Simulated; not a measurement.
C2H7NSi can be A, `CN1C[SiH2]1`, or B, `CC1N[SiH2]1`.

Isolated molecules relaxed with PBE0-D4/def2-TZVP; ΔE leaves out vibrations. CCSD(T)/CBS is the MP2 limit (def2-TZVPP, def2-QZVPP) plus CCSD(T) − MP2 in def2-TZVPP, frozen cores. DFT in def2-TZVPP. B3LYP here is the variant with VWN-RPA as its local correlation; programs differ in this.

Which is lower in electronic energy at CCSD(T)/CBS, and by how much? (Best estimate.)

Computed: B, by 36.1 kJ/mol.

Give E(B) − E(A) in kJ/mol with LDA (SPW92), CCSD(T)/def2-SVP, B3LYP-D4, CCSD/def2-TZVPP, BLYP-D4, B2PLYP, r2SCAN-D4. (Estimate.)

Computed: LDA (SPW92) -32.9, CCSD(T)/def2-SVP -29.3, B3LYP-D4 -30.7, CCSD/def2-TZVPP -34.2, BLYP-D4 -29.9, B2PLYP -32.7, r2SCAN-D4 -34.6. None reverses the order clearly.

Does the order hold for the free energy at 298.15 K (harmonic terms from PBE0-D4)? (Best estimate.)

The calculation gave: Yes: G(B) − G(A) = -34.8 kJ/mol.

Largest T1 diagnostic: 0.012.

At CCSD(T), def2-SVP lies +6.8 kJ/mol from the extrapolated value and def2-TZVPP +1.4 kJ/mol. Leaving LDA and LC-ωPBE aside and taking each functional with its dispersion term where it has one, the values, not all of them listed here, spread over 5.1 kJ/mol, from B97M-V to BLYP-D4.

Wall times of runs on species here (11 atoms): BLYP-D4/def2-TZVPP single point (2 runs), 2.5 to 3.1 s each; CCSD(T)/def2-TZVPP single point (2 runs), 3.6 to 8 min each. They ran on 2 threads of Arm Neoverse V1 or Intel Xeon at 2.8 GHz. The hosts were shared with other jobs. The program was a development build.
